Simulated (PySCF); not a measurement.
ClPb (SMILES [Cl][Pb]), doublet, at a GFN2-xTB geometry (such geometries of metal compounds can be far from the true shape) (the spin is typed, not shown lowest) (core potentials on Pb).

PySCF was given this input:
```python
from pyscf import gto, scf, dft
import numpy

mol = gto.M(
    atom='''
Pb   -0.000000   -0.000000   -0.434725
Cl    0.000000    0.000000    2.096907
''',
    basis='def2-tzvpd',
    ecp={'Pb': 'def2-tzvpd'},
    charge=0,
    spin=1,
    verbose=4,
)
print('smallest overlap eigenvalue', numpy.linalg.eigvalsh(mol.intor('int1e_ovlp'))[0])

mf = dft.UKS(mol)
mf.xc = 'camb3lyp'
mf = mf.density_fit(auxbasis='def2-universal-jkfit')
mf.kernel()
```

Problem. Give the HOMO energy at the level DF-CAMB3LYP/def2-TZVPD in PySCF.

Solution. -6.09 eV

Problem. Predict the <S^2> from DF-CAMB3LYP/def2-TZVPD.

Solution. 0.752

Problem. Predict the number of basis functions from DF-CAMB3LYP/def2-TZVPD.

Solution. 102

Problem. Estimate the nuclear repulsion energy that DF-CAMB3LYP/def2-TZVPD returns for this input.

Solution. 78.1758 Eh

These values belong to the state on which the SCF converged, which isn't shown to be the lowest.
